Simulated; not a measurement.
Charge is removed step by step from the 6p3/2 level of the protactinium ion Pa3+, starting from [Hg] 5f2 6p(1/2: 2, 3/2: 4). Calculated with a radial shooting solver on a logarithmic mesh with Libxc functionals: Dirac Kohn-Sham, PBE, spin-unpolarised, spherical densities, finite nucleus; open shells fill j = l - 1/2 first; Fermi nuclear charge, rms radius 5.6995 fm.

removed (e)  E - E(0) (eV)  eigenvalue (eV)  E minus straight line (eV)
0                    0.000          -41.975                       0.000
0.125                5.333          -43.355                      -0.613
0.25                10.839          -44.743                      -1.053
0.375               16.519          -46.140                      -1.319
0.5                 22.374          -47.545                      -1.409
0.625               28.406          -48.959                      -1.324
0.75                34.615          -50.380                      -1.061
0.875               41.001          -51.810                      -0.620
1                   47.567          -53.247                       0.000

Removing the whole electron costs 47.567 eV by Delta-SCF, against 41.975 eV from minus the eigenvalue at the starting occupation. Slater's transition state (half an electron removed) gives 47.545 eV. Integrating minus the eigenvalue over the occupation (Janak's theorem) gives 47.567 eV. The mean slope of the eigenvalue, de/dn, is 11.3 eV per electron.

Cost: 9 timed runs behind this needed 0.25 to 0.26 s of wall time each (median 0.25 s), on one thread (processor not recorded).
